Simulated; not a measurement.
Reactions of FH$_{5}$OSSi$_{2}$ (`O[SiH2][SiH](F)S`).

Isolated molecules relaxed with PBE0-D4/def2-TZVP; ΔE leaves out vibrations. CCSD(T)/CBS adds triple-zeta CCSD(T) − MP2 to the extrapolated MP2 energy (def2 sets, frozen cores). This one scheme is used for every species. Functionals use def2-TZVPP. B3LYP here is the variant with VWN-RPA as its local correlation; programs differ in this. Each species was taken in one conformer, which may not be the lowest.

```json
{"reaction": "`O[SiH2][SiH](F)S` + HCl → `O[SiH2][SiH](S)Cl` + H–F", "B3LYP-D4 (kJ/mol)": "32", "ωB97X-V (kJ/mol)": "33", "B2PLYP (kJ/mol)": "36", "CCSD(T)/CBS(def2) (kJ/mol)": "28"}
{"reaction": "`O[SiH2][SiH](F)S` + `C=CF` → `F[SiH](F)S` + `C=C[SiH2]O`", "B3LYP-D4 (kJ/mol)": "-224", "ωB97X-V (kJ/mol)": "-225", "B2PLYP (kJ/mol)": "-238", "CCSD(T)/CBS(def2) (kJ/mol)": "-242"}
{"reaction": "`O[SiH2][SiH](F)S` + `CSB(O)F` → `O[SiH2]B(O)F` + `CS[SiH](F)S`", "B3LYP-D4 (kJ/mol)": "12", "ωB97X-V (kJ/mol)": "11", "B2PLYP (kJ/mol)": "11", "CCSD(T)/CBS(def2) (kJ/mol)": "10"}
{"reaction": "`O[SiH2][SiH](F)S` → `O[Si](F)([SiH3])S`", "B3LYP-D4 (kJ/mol)": "-36", "ωB97X-V (kJ/mol)": "-36", "B2PLYP (kJ/mol)": "-35", "CCSD(T)/CBS(def2) (kJ/mol)": "-36"}
{"reaction": "`O[SiH2][SiH](F)S` + `[CH3][AlH2]` → `O[SiH2][SiH2]F` + `[CH3][AlH][SH]`", "B3LYP-D4 (kJ/mol)": "-54", "ωB97X-V (kJ/mol)": "-55", "B2PLYP (kJ/mol)": "-60", "CCSD(T)/CBS(def2) (kJ/mol)": "-58"}
{"reaction": "`O[SiH2][SiH](F)S` + H₂O → `O[SiH2][SiH](O)S` + H–F", "B3LYP-D4 (kJ/mol)": "37", "ωB97X-V (kJ/mol)": "37", "B2PLYP (kJ/mol)": "37", "CCSD(T)/CBS(def2) (kJ/mol)": "36"}
{"reaction": "`O[SiH2][SiH](F)S` + NH₃ → `N[SiH2][SiH](F)S` + H₂O", "B3LYP-D4 (kJ/mol)": "36", "ωB97X-V (kJ/mol)": "36", "B2PLYP (kJ/mol)": "39", "CCSD(T)/CBS(def2) (kJ/mol)": "34"}
{"reaction": "`O[SiH2][SiH](F)S` + CH₄ → `C[SiH](F)[SiH2]O` + H₂S", "B3LYP-D4 (kJ/mol)": "71", "ωB97X-V (kJ/mol)": "67", "B2PLYP (kJ/mol)": "69", "CCSD(T)/CBS(def2) (kJ/mol)": "69"}
```

Largest T1 diagnostic: 0.013, for `O[SiH2]B(O)F`.

Wall times of runs on species here (2 to 12 atoms): PBE0-D4/def2-TZVPP single point (21 runs), 0.15 to 9.1 s each on 2 to 4 threads; wB97X-V/def2-TZVPP single point (21 runs), 0.4 to 20 s each on 2 to 4 threads; PBE0-D4/def2-TZVP relaxation (21 runs), 0.6 s to 1.7 min each on 2 to 4 threads; CCSD(T)/def2-TZVPP single point (21 runs), 0.25 s to 7.3 min each on 2 to 4 threads, plus one NVIDIA H100 GPU for one of the runs. They ran on various AMD EPYC, Arm Neoverse and Intel Xeon processors (where recorded). Some hosts and some GPUs were shared with other jobs. The program was a development build.
